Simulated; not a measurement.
Consider the substitution at a C–S bond: `C[S][Ti]([Cl])([Cl])[Cl]` + `OB(O)F` → `COB(O)F` + `[SH][Ti]([Cl])([Cl])[Cl]`.

Gas-phase electronic energies from the program, PBE0-D4/def2-TZVP geometries. CBS: MP2 limit from def2 TZ/QZ plus the TZ coupled-cluster correction, frozen cores. DFT in def2-TZVPP. For Ti outer-core shells are correlated without core-valence functions, which leaves a few kJ/mol of doubt a bond. Scalar relativity is left out up to krypton. One conformer a species, not always the lowest.

| level | ΔE (kJ/mol) | difference from CCSD(T)/CBS |
| --- | --- | --- |
| LDA (SPW92) | 46.2 | -7.3 |
| revPBE-D4 | 54.4 | 0.9 |
| PBE | 48.5 | -5.0 |
| revPBE | 48.4 | -5.1 |
| r2SCAN | 49.1 | -4.4 |
| PBE0 | 47.7 | -5.8 |
| CAM-B3LYP | 38.1 | -15.4 |
| SCS-MP2/def2-TZVPP | 51.4 | -2.1 |
| SCS-MP2/def2-QZVPP | 53.7 | 0.2 |
| CCSD/CBS(def2) | 49.5 | -4.0 |
| CCSD(T)/CBS | 53.5 | 0 |

Largest T1 diagnostic among the species: 0.026, so the coupled-cluster value is less sure than usual.

The D4 term adds +5.7 kJ/mol with B3LYP and +3.2 kJ/mol with PBE0; it sums over pairs of atoms, weighted by their polarisabilities, and B3LYP, whose exchange is more repulsive, gets the larger term. Leaving LDA and LC-ωPBE aside and taking each functional with its dispersion term where it has one, the values, not all of them listed here, spread over 12.8 kJ/mol, from CAM-B3LYP-D4 to revPBE-D4. At CCSD(T), def2-SVP lies −12.1 kJ/mol from the extrapolated value and def2-TZVPP −4.4 kJ/mol.

B3LYP here is the variant with VWN-RPA as its local correlation; programs differ in this.

CCSD(T)/CBS has its own doubt, a few kJ/mol and more with outer-core shells, so smaller differences from it don't rank the levels.

Wall times of runs on species here (6 to 9 atoms): LC-wPBE/def2-TZVPP single point, 3.3 s on 8 threads; PBE0-D4/def2-TZVPP single point (4 runs), 1.2 to 8.6 s each on 2 to 8 threads; MP2/def2-QZVPP single point (4 runs), 6 to 39 s each on 2 to 8 threads; CCSD(T)/def2-TZVPP single point (4 runs), 15 s to 5.7 min each on 2 to 8 threads. The processor was Arm Neoverse V2 (where recorded). Some hosts were shared, and the program was a development build.
